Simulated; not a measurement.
Program: an electronic-structure code. Geometries: PBE0-D4/def2-TZVP. ΔE: electronic, gas phase. CBS: MP2 limit from def2 TZ/QZ plus the TZ coupled-cluster correction, frozen cores. DFT in def2-TZVPP. B3LYP here is the variant with VWN-RPA as its local correlation; programs differ in this. For Se outer-core shells are correlated without core-valence functions, which leaves a few kJ/mol of doubt a bond. Scalar relativity is left out up to krypton. Each species was taken in one conformer, which may not be the lowest.

`C=C1[Se][SiH]1[SiH3]` + `C=C=C(N)F` → `C=C=C(F)N[SiH3]` + `C=C1[SiH2][Se]1`  (cleavage of the Si–Si bond)

`C=C1[Se][SiH]1[SiH3]`:

```xyz
11

C     1.831   -1.637   -0.257
C     1.086   -0.613   -0.635
Se    1.489    1.109   -1.436
Si   -0.512    0.228   -0.839
Si   -1.534    1.174    1.028
H     1.365   -2.515    0.179
H     2.910   -1.649   -0.364
H    -1.396   -0.228   -1.941
H    -2.539    0.238    1.603
H    -0.478    1.462    2.029
H    -2.222    2.431    0.634
```

`C=C=C(N)F`:

```xyz
9

C    -1.372    0.418   -1.216
C    -0.332    0.348   -0.438
C     0.740    0.215    0.295
N     1.123   -0.863    1.073
F     1.676    1.179    0.316
H    -2.282    0.931   -0.913
H    -1.376   -0.028   -2.209
H     1.385   -0.598    2.014
H     0.438   -1.603    1.076
```

`C=C=C(F)N[SiH3]`:

```xyz
12

C    -0.480    1.408    1.802
C    -0.833    0.811    0.702
C    -1.153    0.159   -0.385
F    -2.440    0.071   -0.773
N    -0.302   -0.531   -1.216
Si    1.271   -1.073   -0.719
H    -0.310    2.482    1.841
H    -0.345    0.862    2.734
H    -0.534   -0.458   -2.196
H     2.222    0.038   -0.452
H     1.123   -1.883    0.513
H     1.779   -1.885   -1.852
```

`C=C1[SiH2][Se]1`:

Z-matrix (Å, degrees):
```
Si
C 1 1.809
Se 1 2.250 2 56.2
H 1 1.480 2 119.9 3 106.1
H 1 1.480 2 119.9 3 -106.1
C 2 1.321 1 153.5 3 180.0
H 6 1.085 2 122.8 1 -180.0
H 6 1.085 2 120.0 1 0.0
```

Task: Is it downhill or uphill in electronic energy at CCSD(T)/CBS, and by how much? (Estimate.)

Result: Computed: Downhill: ΔE = -39.2 kJ/mol.

Task: What do these levels give: PBE-D4, PBE0-D4, B3LYP-D4, ωB97M-V, B2PLYP, PBE, r2SCAN, MP2/def2-TZVPP, HF/def2-QZVPP, MP2/def2-QZVPP, SCS-MP2/def2-QZVPP, CCSD/CBS(def2)? (Estimate.)

Result: Computed: PBE-D4 -19.1, PBE0-D4 -24.5, B3LYP-D4 -37.2, ωB97M-V -43.0, B2PLYP -40.8, PBE -18.7, r2SCAN -31.9, MP2/def2-TZVPP -45.5, HF/def2-QZVPP -53.1, MP2/def2-QZVPP -46.0, SCS-MP2/def2-QZVPP -48.3, CCSD/CBS(def2) -41.3 kJ/mol.

Largest T1 diagnostic among the species: 0.013.

In def2-TZVPP, CCSD(T) changes the Hartree–Fock value by +12.5 kJ/mol (the triples alone add +2.1 kJ/mol) and MP2 changes it by +6.2 kJ/mol. From PBE to PBE0 (25 % exact exchange), in def2-TZVPP and without D4, ΔE moves by −5.6 kJ/mol.

Wall-clock times of runs on species here (8 to 12 atoms): PBE-D4/def2-TZVPP single point (4 runs), 2.9 to 4.3 s each on 2 to 4 threads; B3LYP-D4/def2-TZVPP single point (4 runs), 4.8 to 8.5 s each on 2 to 4 threads; B97M-V/def2-TZVPP single point (2 runs), 11 to 18 s each on 2 threads; MP2/def2-QZVPP single point (4 runs), 31 to 43 s each on 2 to 4 threads; PBE0-D4/def2-TZVP relaxation (4 runs), 46 to 66 s each on 2 to 4 threads; CCSD(T)/def2-TZVPP single point (4 runs), 2.3 to 5.9 min each on 2 to 4 threads. They ran on Arm Neoverse V1 or Arm Neoverse V2. The hosts were shared, so the times are rough. The program was a development build.
